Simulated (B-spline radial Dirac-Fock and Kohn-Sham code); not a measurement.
## Form factor and incoherent scattering function of Gd

System: atomic gadolinium, configuration [Xe] 4f7 5d3 (an excited configuration).

Level of theory: Dirac-Fock orbitals of the configuration average with a finite nucleus; a radial B-spline solver. f₀ is the Fourier transform of the spherical electron density, S the Waller-Hartree incoherent function, and s = sin θ/λ. The electron scattering factor follows from the Mott-Bethe formula f_e = 0.023934 Å⁻¹·(Z − f₀)/s².

```
s (Å⁻¹)      f₀       S  f_e (Å)
      0  64.000   0.000        –
   0.05  62.665   1.735   12.777
    0.1  59.693   4.594   10.307
   0.15  56.222   7.274    8.274
    0.2  52.638   9.880    6.798
   0.25  49.136  12.384    5.692
    0.3  45.849  14.747    4.827
   0.35  42.847  16.946    4.133
    0.4  40.136  18.959    3.570
   0.45  37.690  20.780    3.110
    0.5  35.468  22.423    2.731
    0.6  31.556  25.317    2.157
    0.7  28.203  27.884    1.748
    0.8  25.338  30.245    1.446
    0.9  22.936  32.444    1.213
      1  20.964  34.500    1.030
    1.1  19.365  36.422    0.883
    1.2  18.067  38.205    0.763
    1.4  16.071  41.322    0.585
    1.6  14.480  43.848    0.463
    1.8  13.025  45.885    0.377
      2  11.632  47.567    0.313
    2.5   8.612  50.826    0.212
      3   6.610  53.259    0.153
    3.5   5.487  55.149    0.114
      4   4.830  56.647    0.089
      5   3.897  58.829    0.058
      6   3.056  60.264    0.041
```

f₀ starts at the number of electrons, 64, and has fallen to half at s ≈ 0.59 Å⁻¹. The sum of ⟨r²⟩ over the electrons is 80.10 bohr². It fixes the forward electron scattering factor, f_e(0) = (a₀/3)Σ⟨r²⟩ = 14.128 Å.

Values without a named source are computed, but for edge energies of neutral atoms, which are taken from tables.
